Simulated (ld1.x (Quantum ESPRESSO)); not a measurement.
**PBE PAW dataset for W (Z = 74), scalar-relativistic all-electron reference.**

ld1.x (Quantum ESPRESSO) 7.5 was run on this input:

```
&input
   title='W', zed=74., rel=1, dft='PBE', iswitch=3,
   config='[Xe] 4f14 5d4 6s1 6p0',
   nld=3, rlderiv=2.95, eminld=-8.0, emaxld=5.0, deld=0.04
 /
 &inputp
   pseudotype=3, lpaw=.true., tm=.true., lloc=-1, rcloc=0.75,
   nlcc=.false.,
   which_augfun='PSQ', rmatch_augfun_nc=.true.,
   file_pseudopw='W.UPF', file_wfcaegen='ae.wfc', file_wfcncgen='nc.wfc', file_beta='beta', file_chi='chi', file_wfcusgen='us.wfc'
 /
6
5S  1  0   2.00   0.00  0.40  0.50  0.0
6S  2  0   1.00   0.00  0.40  0.50  0.0
5P  2  1   6.00   0.00  2.15  2.40  0.0
6P  3  1   0.00   0.00  2.15  2.40  0.0
5D  3  2   4.00   0.00  1.95  2.70  0.0
5D  3  2   0.00   4.00  1.95  2.70  0.0
 &test
   configts(1)='5s2 5p6 5d4 6s1 6p0'
 /
```

Command:

```bash
ld1.x < W.in > W.out
```

The program printed (shortened: banner, matrices, multipoles, cross overlaps and the repeated all-electron block are left out):

```
[... start of the log left out ...]
       Warning: n=2, l=0 expected 1 nodes, found 2
       Setting wfc to zero for this iteration
       (This warning will only be printed once per wavefunction)

       Zero norm: self consistency problem; state:  4 (l=  0, j=0.0)
       Zero norm: self consistency problem; state:  1 (l=  0, j=0.0)

       Warning: n=2, l=1 expected 0 nodes, found 2
       Setting wfc to zero for this iteration
       (This warning will only be printed once per wavefunction)

       Warning: n=3, l=2 expected 0 nodes, found 2
       Setting wfc to zero for this iteration
       (This warning will only be printed once per wavefunction)

       Zero norm: self consistency problem; state:  3 (l=  2, j=0.0)
       Zero norm: self consistency problem; state:  4 (l=  0, j=0.0)
       Zero norm: self consistency problem; state:  1 (l=  0, j=0.0)
       Zero norm: self consistency problem; state:  4 (l=  0, j=0.0)
       Zero norm: self consistency problem; state:  1 (l=  0, j=0.0)
       Zero norm: self consistency problem; state:  2 (l=  1, j=0.0)
       Zero norm: self consistency problem; state:  3 (l=  2, j=0.0)
       Zero norm: self consistency problem; state:  4 (l=  0, j=0.0)
       Zero norm: self consistency problem; state:  1 (l=  0, j=0.0)
       Zero norm: self consistency problem; state:  1 (l=  0, j=0.0)
       Zero norm: self consistency problem; state:  2 (l=  1, j=0.0)
       Zero norm: self consistency problem; state:  1 (l=  0, j=0.0)
       Zero norm: self consistency problem; state:  2 (l=  1, j=0.0)
       Zero norm: self consistency problem; state:  3 (l=  2, j=0.0)

 %%%%%%%%%%%%%%%%%%%%%%%%%%%%%%%%%%%%%%%%%%%%%%%%%%%%%%%%%%%%%%%%%%%%%%%%%%%%%%
     Error in routine new_paw_hamiltonian (1):
     negative rho
 %%%%%%%%%%%%%%%%%%%%%%%%%%%%%%%%%%%%%%%%%%%%%%%%%%%%%%%%%%%%%%%%%%%%%%%%%%%%%%

     stopping ...
```

The run stopped because the pseudo-density turned negative during the self-consistent test, most likely because a state had been found with a wrong node count and its wave set to zero before.

The run took about 0.54 s on one core of a shared server CPU.
